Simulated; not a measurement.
def2 core potentials replace the inner electrons of In.

Cartesian coordinates (Å):
```xyz
82

In    -2.0084     0.6438    -0.8258
N     -3.1123    -0.6427     0.5857
N     -0.6127    -0.6125    -1.8267
N     -0.5968     1.8986     0.5528
In    -4.5378    -1.9308    -0.7365
In    -1.9412    -1.9412    -3.2118
In    -1.9699    -1.9694     1.7516
In     0.6446    -2.0073    -0.8256
In     0.5913     0.5949    -3.2372
In     0.5699     0.5726     1.6913
In     0.5336     3.1875    -0.8373
N     -3.1516    -3.1539    -1.8057
N     -0.6416    -3.1106     0.5862
N     -0.6350    -0.6294     3.0834
N      1.8960    -0.5961     0.5553
N      1.9247     1.9220    -1.8294
In    -1.9268    -4.5384    -0.7366
In     3.1887     0.5330    -0.8329
N     -5.5785    -3.2068     0.7113
N     -3.1244    -3.1245     3.1767
N      1.8729     1.8750     3.0646
N      1.9328     4.4237     0.5783
In    -4.4494    -4.4523    -3.1606
In    -4.5755    -4.5787     2.0143
In     3.1308     3.1262    -3.2185
In     3.1221     3.1255     1.7416
N     -3.2015    -5.5795     0.7119
N      4.4226     1.9355     0.5810
In    -7.0842    -4.4667    -0.4857
In     3.0835     5.7611    -0.7025
N     -5.6125    -5.6195    -1.6516
N      4.4201     4.4204    -1.6972
In    -4.4578    -7.0884    -0.4841
In     5.7606     3.0846    -0.7006
N      4.3554     4.3593     3.1810
N      4.4487     6.8421     0.8538
In     5.7790     5.7815     2.2266
N      6.8410     4.4504     0.8558
H     -3.0007     1.8844    -1.5239
H     -3.7392    -0.0604     1.1662
H     -1.2159     2.4802     1.1429
H     -5.5605    -0.7082    -1.4346
H     -0.7378    -2.9724    -3.9545
H     -2.9746    -0.7371    -3.9508
H      1.8858    -2.9970    -1.5265
H      1.8217    -0.4114    -3.9664
H     -0.4171     1.8287    -3.9582
H     -0.4191     4.4585    -1.5346
H     -0.0591    -3.7373     1.1668
H     -1.2195    -0.0462     3.7009
H     -0.0544    -1.2099     3.7068
H      2.4764    -1.2153     1.1461
H     -0.7043    -5.5599    -1.4369
H      4.4601    -0.4218    -1.5264
H     -6.1999    -2.6006     1.2734
H     -3.6970    -2.5364     3.7997
H     -2.5355    -3.6971     3.7991
H      1.2831     2.4480     3.6875
H      2.4465     1.2853     3.6866
H      1.3001     4.9864     1.1717
H     -3.3396    -5.5581    -3.9494
H     -5.5594    -3.3447    -3.9468
H     -5.3394    -5.3421     3.3785
H      4.4281     2.1749    -3.8990
H      2.1836     4.4162    -3.9164
H     -2.5941    -6.1990     1.2746
H      4.9854     1.3042     1.1760
H     -7.9452    -3.3160    -1.4876
H     -7.8179    -5.4797     0.7528
H      2.2944     7.1042    -1.4557
H     -6.2043    -6.2129    -2.2620
H      4.9756     4.9756    -2.3710
H     -3.3053    -7.9477    -1.4854
H     -5.4713    -7.8239     0.7530
H      7.1045     2.2946    -1.4511
H      3.7310     4.8871     3.8109
H      4.8826     3.7343     3.8110
H      3.8358     7.4776     1.3894
H      5.0221     7.4885     0.2872
H      6.6902     6.6940     3.3874
H      7.4751     3.8371     1.3926
H      7.4879     5.0232     0.2895
```
Charge 0, spin multiplicity 1.

Q: Estimate the LUMO, dipole moment, HOMO, total energy, vertical ionisation energy (Delta-SCF), vertical electron affinity (Delta-SCF) and HOMO–LUMO gap that the program with PBE-D3(BJ)/def2-SVP returns for this input.

A: 
* **LUMO**: -3.45 eV
* **dipole moment**: 45.99 D
* **HOMO**: -4.48 eV
* **total energy**: -4677.8754 Ha
* **vertical ionisation energy (Delta-SCF)**: 6.09 eV
* **vertical electron affinity (Delta-SCF)**: 2.06 eV
* **HOMO–LUMO gap**: 1.04 eV
